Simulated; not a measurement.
Reactions of CH₆Al₂O (`[CH3][Al]([OH])[AlH2]`).

Calculated with an electronic-structure code (gas phase, PBE0-D4/def2-TZVP geometries, no zero-point term in ΔE). CCSD(T)/CBS is the MP2 limit (def2-TZVPP, def2-QZVPP) plus CCSD(T) − MP2 in def2-TZVPP, frozen cores. This one scheme is used for every species. DFT in def2-TZVPP. For Ge outer-core shells are correlated without core-valence functions, which leaves a few kJ/mol of doubt a bond. Scalar relativity is left out up to krypton. One conformer a species, not always the lowest.

```tsv
reaction	CCSD(T)/CBS(def2) (eV)
`[CH3][Al]([OH])[AlH2]` + `NC#C[SiH3]` → `[AlH2][NH]C#C[SiH3]` + `[CH3][AlH][OH]`	-1.17
`[CH3][Al]([OH])[AlH2]` + `SBS` → `[AlH2][S]BS` + `[CH3][AlH][OH]`	?
`[CH3][Al]([OH])[AlH2]` + `BC(=C)O` → `B[C](=C)[AlH2]` + `[CH3][Al]([OH])[OH]`	?
`[CH3][Al]([OH])[AlH2]` + `OC=S` → `[AlH2][O]C=S` + `[CH3][AlH][OH]`	-1.47
`[CH3][Al]([OH])[AlH2]` + `OB([SiH3])Cl` → `COB([SiH3])Cl` + `[OH][AlH][AlH2]`	0.98
`[CH3][Al]([OH])[AlH2]` + `NC1(O)C=N1` → `CNC1(O)C=N1` + `[OH][AlH][AlH2]`	0.78
`[CH3][Al]([OH])[AlH2]` + H₂S → `[CH3][Al]([OH])[SH]` + `[AlH3]`	-1.23
`[CH3][Al]([OH])[AlH2]` + `C=C(N)[SiH3]` → `C=C([SiH3])[NH][AlH2]` + `[CH3][AlH][OH]`	-1.08
`[CH3][Al]([OH])[AlH2]` + fluoromethane → `[CH3][Al]([OH])[CH2]F` + `[AlH3]`	0.25
`[CH3][Al]([OH])[AlH2]` + `[AlH2][CH2][GeH3]` → `[AlH2][CH]([AlH2])[GeH3]` + `[CH3][AlH][OH]`	?
```

(1) Fill in the missing values. (An estimate is asked.)

Largest T1 diagnostic: 0.018, for `[AlH2][O]C=S`.

Results:

(1) The calculation gave: `[CH3][Al]([OH])[AlH2]` + `SBS` → `[AlH2][S]BS` + `[CH3][AlH][OH]`: -1.12 eV; `[CH3][Al]([OH])[AlH2]` + `BC(=C)O` → `B[C](=C)[AlH2]` + `[CH3][Al]([OH])[OH]`: -2.11 eV; `[CH3][Al]([OH])[AlH2]` + `[AlH2][CH2][GeH3]` → `[AlH2][CH]([AlH2])[GeH3]` + `[CH3][AlH][OH]`: -0.40 eV.

Wall-clock times of runs on species here (3 to 13 atoms): PBE0-D4/def2-TZVPP single point (25 runs), 0.25 to 15 s each; MP2/def2-QZVPP single point (21 runs), 5.5 to 74 s each; PBE0-D4/def2-TZVP relaxation (25 runs), 0.6 s to 3.6 min each; PBE0-D4/def2-TZVP vibrational analysis (21 runs), 2.9 s to 6.5 min each. They ran on 2 to 4 threads of various AMD EPYC, Arm Neoverse and Intel Xeon processors (where recorded). Some hosts were shared, so the times are rough. The program was a development build.
